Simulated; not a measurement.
The numbers below are computed, except where a source is named.
Ca3+, 17 electrons, occupied as [Ne] 3s2 3p5.

Code: a radial shooting solver on a logarithmic mesh with Libxc functionals. Model: Dirac Kohn-Sham, PBE, spin-unpolarised, spherical densities, finite nucleus; open shells fill j = l - 1/2 first; Fermi nuclear charge, rms radius 3.4776 fm.

Energy parts (Ry):
part                       energy
total                 -1355.56754
kinetic                1366.38617
electron-nucleus      -3179.07649
Hartree                 527.23222
exchange-correlation    -70.10944

Orbitals (lengths in bohr, moments of r in powers of bohr; <r^-3> diverges for s and p1/2; r(max) is where P^2 peaks):
| orbital | occ. | eigenvalue (Ry) | r(max) | <r> | <r^-3> | <1/r> | small-component weight |
|---|---|---|---|---|---|---|---|
| 1s1/2 | 2 | -292.9272 | 0.05028 | 0.07684 | - | 19.74 | 5.11e-03 |
| 2s1/2 | 2 | -33.06939 | 0.2998 | 0.3639 | - | 4.058 | 8.58e-04 |
| 2p1/2 | 2 | -27.40674 | 0.2451 | 0.3257 | - | 3.983 | 8.37e-04 |
| 2p3/2 | 4 | -27.13515 | 0.2471 | 0.3282 | 184.6 | 3.941 | 8.29e-04 |
| 3s1/2 | 2 | -5.83014 | 0.9817 | 1.124 | - | 1.246 | 1.76e-04 |
| 3p1/2 | 2 | -4.40504 | 1.022 | 1.202 | - | 1.136 | 1.52e-04 |
| 3p3/2 | 3 | -4.37376 | 1.028 | 1.208 | 21.40 | 1.128 | 1.51e-04 |

The highest occupied level is 3p3/2 at -59.508 eV. Summed over all electrons, <r^2> = 12.50 bohr^2, which gives a Langevin (diamagnetic) susceptibility term of -9.9 x 10^-6 cm^3/mol. The density falls to 0.001 e/bohr^3 at r = 2.81 bohr. For comparison, the ionisation energy in NIST's Atomic Spectra Database is 67.273 eV (semi-empirical). In exact Kohn-Sham theory the highest level is minus the ionisation energy, but local and semilocal functionals leave it too shallow, through self-interaction and a potential that decays too fast; potentials with the right tail come closer.

Beside tabulated values, note that spin-unpolarised runs miss the spin-polarisation part of the exchange energy of open shells.

Cost: the run behind this needed 0.05 s on one thread (processor not recorded).
